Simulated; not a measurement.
Geometry (Å), basis cc-pV(Q+d)Z:
```xyz
10

C     -1.40917     0.00648    -0.08550
C     -0.72695    -1.29038    -0.07666
C      0.57326    -1.43640    -0.00129
C      1.32130    -0.12589     0.07716
S      0.03029     1.19687     0.03195
H     -1.96385     0.19460    -1.00498
H     -2.07165     0.14999     0.76832
H      1.10380    -2.37958     0.00724
H      1.89444    -0.04117     1.00194
H      2.00192     0.00331    -0.76602
```

Output of a run of the program:

```
Functional definition: PBE
integrals: 3.21 GiB planned
2559 factors; integrals over basis functions are off by at most 9.8e-4 eV
mean field: 4.83 GiB planned
mean field evaluation 1: about -15028.3133 eV, gradient 6.7e1 eV
mean field evaluation 2: about -15028.3112 eV, gradient 6.7e1 eV
mean field evaluation 4: about -15049.3738 eV, gradient 3.1e1 eV
mean field evaluation 8: about -15054.1344 eV, gradient 1.2e0 eV
mean field evaluation 16: about -15054.1412 eV, gradient 4.7e-3 eV
mean field evaluation 32: about -15052.2993 eV, gradient 5.0e-3 eV
mean field evaluation 64: about -15054.1394 eV, gradient 3.0e-1 eV
mean field -15054.14124955 eV, -553.2294868574 hartree, gradient 6.4e-6 eV, S^2 0.757722; 3 other end points of the search recorded, 0 dependent functions left out
9 core orbitals not correlated
reference -15016.69005196 eV, -551.8531807313 hartree; 14, 13 occupied and 411, 412 virtual orbitals, 2559 factors
Total energy: -15055.42990006 eV, -553.2768438902 hartree
```

**Question.** Write an input that produces this run.

**Answer.** This is not unique; one that fits is 
Input:
```yaml
crystal:
  periodic: [false, false, false]
  atoms:
    - {symbol: C, position_ang: [-1.40916793, 0.00647897, -0.08550346]}
    - {symbol: C, position_ang: [-0.72694938, -1.29038233, -0.07665507]}
    - {symbol: C, position_ang: [0.57325830, -1.43639741, -0.00128586]}
    - {symbol: C, position_ang: [1.32129525, -0.12588958, 0.07715747]}
    - {symbol: S, position_ang: [0.03029492, 1.19687383, 0.03195150]}
    - {symbol: H, position_ang: [-1.96385016, 0.19460360, -1.00497534]}
    - {symbol: H, position_ang: [-2.07165256, 0.14999280, 0.76831717]}
    - {symbol: H, position_ang: [1.10380043, -2.37958149, 0.00723926]}
    - {symbol: H, position_ang: [1.89444389, -0.04116540, 1.00193854]}
    - {symbol: H, position_ang: [2.00192215, 0.00331125, -0.76602208]}
basis:
  gaussian:
    orbitals: cc-pV_Q+d_Z.json
hamiltonian:
  xc: pbe
magnetization: {spin_polarized: true, initial_magnetization: 1}
correlation: {method: rpa, electrons: outside_noble_gas}
```
A basis named .json is the Basis Set Exchange file of that set.
